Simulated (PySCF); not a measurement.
Isomers of C7H13OPSi, mass 172.047 u with the commonest isotopes. Computed with PBE0/pcSseg-1 in PySCF (dipole) on a GFN2-xTB geometry, gas phase. One conformer each, none proved a minimum here; rigid rotors.

Task: Order these by rotational constant B, smallest first.
A. `Cc1occ([Si](C)(C)C)p1`
B. `p1c(c(oc1)C(C)(C)C)[SiH3]`
C. `[O:1]=[P@@:2]1([CH:3]2[CH2:4][CH2:5]2)[CH:6]=[C:7]([SiH3:8])[CH2:9][CH2:10]1` with O1–P2–C3–C4 31°, P2–C3–C4–C5 -106°, O1–P2–C6–C7 133°, C6–C7–C9–C10 -17°, C7–C9–C10–P2 23°
D. `[CH3:1][O:2]/[C:3]([SiH3:4])=[P:5]/[C:6]1=[CH:7][CH2:8][CH2:9][CH2:10]1` with C1–O2–C3–Si4 -179°, C3–P5–C6–C7 -58°, C6–C7–C8–C9 -11°, C7–C8–C9–C10 18°, C8–C9–C10–C6 -20°, P5–C6–C10–C9 -173°
E. `[CH3:1][CH2:2][C:3]1=[CH:4][C:5]([SiH3:6])=[CH:7][P@:8]1([CH3:9])=[O:10]` with C1–C2–C3–C4 111°
F. `[CH2:1]=[CH:2][CH2:3][C:4](=[CH2:5])[Si@@:6]1([PH2:7])[CH2:8][CH2:9][O:10]1` with C1–C2–C3–C4 100°, C2–C3–C4–C5 116°, C3–C4–Si6–P7 -43°, C4–Si6–P7–H -36° and -128°
G. `[CH3:1][C@H:2]1[CH:3]=[CH:4][P@:5](=[O:6])([CH2:7][SiH3:8])[CH:9]=[CH:10]1` with C4–P5–C7–Si8 -167°, C1–C2–C3–C4 160°, C3–C4–P5–O6 -148°, C4–P5–C9–C10 24°, C1–C2–C10–C9 -160°

Result: C (542.3 MHz), A (566.7 MHz), D (597.2 MHz), G (649.6 MHz), E (663.3 MHz), F (827.3 MHz), B (891.1 MHz).

Task: Order these by dipole moment, largest first.
A. `[O:1]=[P@@:2]1([CH:3]2[CH2:4][CH2:5]2)[CH:6]=[C:7]([SiH3:8])[CH2:9][CH2:10]1` with O1–P2–C3–C4 31°, P2–C3–C4–C5 -106°, O1–P2–C6–C7 133°, C6–C7–C9–C10 -17°, C7–C9–C10–P2 23°
B. `[CH3:1][O:2]/[C:3]([SiH3:4])=[P:5]/[C:6]1=[CH:7][CH2:8][CH2:9][CH2:10]1` with C1–O2–C3–Si4 -179°, C3–P5–C6–C7 -58°, C6–C7–C8–C9 -11°, C7–C8–C9–C10 18°, C8–C9–C10–C6 -20°, P5–C6–C10–C9 -173°
C. `CC(C)(C)c1ocpc1[SiH3]`
D. `[CH2:1]=[CH:2][CH2:3][C:4](=[CH2:5])[Si@@:6]1([PH2:7])[CH2:8][CH2:9][O:10]1` with C1–C2–C3–C4 100°, C2–C3–C4–C5 116°, C3–C4–Si6–P7 -43°, C4–Si6–P7–H -36° and -128°
E. `CC1=PC([Si](C)(C)C)=CO1`
F. `[CH3:1][CH2:2][C:3]1=[CH:4][C:5]([SiH3:6])=[CH:7][P@:8]1([CH3:9])=[O:10]` with C1–C2–C3–C4 111°
G. `[CH3:1][C@H:2]1[CH:3]=[CH:4][P@:5](=[O:6])([CH2:7][SiH3:8])[CH:9]=[CH:10]1` with C4–P5–C7–Si8 -167°, C1–C2–C3–C4 160°, C3–C4–P5–O6 -148°, C4–P5–C9–C10 24°, C1–C2–C10–C9 -160°

Result: G (5.02 D), A (4.05 D), F (3.78 D), C (1.93 D), D (1.45 D), E (1.03 D), B (0.41 D).

Task: Order these by rotational constant A, smallest first.
A. `[CH3:1][CH2:2][C:3]1=[CH:4][C:5]([SiH3:6])=[CH:7][P@:8]1([CH3:9])=[O:10]` with C1–C2–C3–C4 111°
B. `[CH2:1]=[CH:2][CH2:3][C:4](=[CH2:5])[Si@@:6]1([PH2:7])[CH2:8][CH2:9][O:10]1` with C1–C2–C3–C4 100°, C2–C3–C4–C5 116°, C3–C4–Si6–P7 -43°, C4–Si6–P7–H -36° and -128°
C. `CC(C)(C)C1=C([SiH3])P=CO1`
D. `[CH3:1][C@H:2]1[CH:3]=[CH:4][P@:5](=[O:6])([CH2:7][SiH3:8])[CH:9]=[CH:10]1` with C4–P5–C7–Si8 -167°, C1–C2–C3–C4 160°, C3–C4–P5–O6 -148°, C4–P5–C9–C10 24°, C1–C2–C10–C9 -160°
E. `[CH3:1][O:2]/[C:3]([SiH3:4])=[P:5]/[C:6]1=[CH:7][CH2:8][CH2:9][CH2:10]1` with C1–O2–C3–Si4 -179°, C3–P5–C6–C7 -58°, C6–C7–C8–C9 -11°, C7–C8–C9–C10 18°, C8–C9–C10–C6 -20°, P5–C6–C10–C9 -173°
F. `p1c(occ1[Si](C)(C)C)C`
G. `[O:1]=[P@@:2]1([CH:3]2[CH2:4][CH2:5]2)[CH:6]=[C:7]([SiH3:8])[CH2:9][CH2:10]1` with O1–P2–C3–C4 31°, P2–C3–C4–C5 -106°, O1–P2–C6–C7 133°, C6–C7–C9–C10 -17°, C7–C9–C10–P2 23°

Result: B (1127 MHz), C (1276 MHz), A (1448 MHz), D (1711 MHz), E (1789 MHz), F (1904 MHz), G (2048 MHz).

```csv
SMILES,point group,Ia (u·Å²),Ib (u·Å²),Ic (u·Å²),κ,μa (D),μb (D),μc (D)
C[C@H]1C=C[P@](=O)(C[SiH3])C=C1,C1,295.43,777.99,886.39,-0.86,3.32,3.10,2.14
CC(C)(C)c1ocpc1[SiH3],C1,395.96,567.14,846.78,-0.13,1.92,0.25,0.00
Cc1occ([Si](C)(C)C)p1,near Cs,265.39,891.82,988.72,-0.92,0.10,1.03,0.00
O=[P@@]1(C2CC2)C=C([SiH3])CC1,C1,246.79,931.90,971.25,-0.97,1.86,1.40,3.32
CO/C([SiH3])=P/C1=CCCC1,C1,282.55,846.21,1027.70,-0.84,0.39,0.06,0.12
CCC1=CC([SiH3])=C[P@]1(C)=O,C1,348.94,761.92,943.91,-0.72,1.65,1.14,3.20
C=CCC(=C)[Si@@]1(P)CCO1,C1,448.53,610.89,729.68,-0.38,0.88,0.89,0.73
```

Time and hardware: 7 timed runs behind this (PBE0/pcSseg-1 NMR shielding; inputs of 23 atoms) took 63 s to 3 min of wall time each (median 85 s), on one thread of Arm Neoverse V1 or Intel Xeon Platinum 8259CL (where recorded). Some hosts were shared with other jobs.
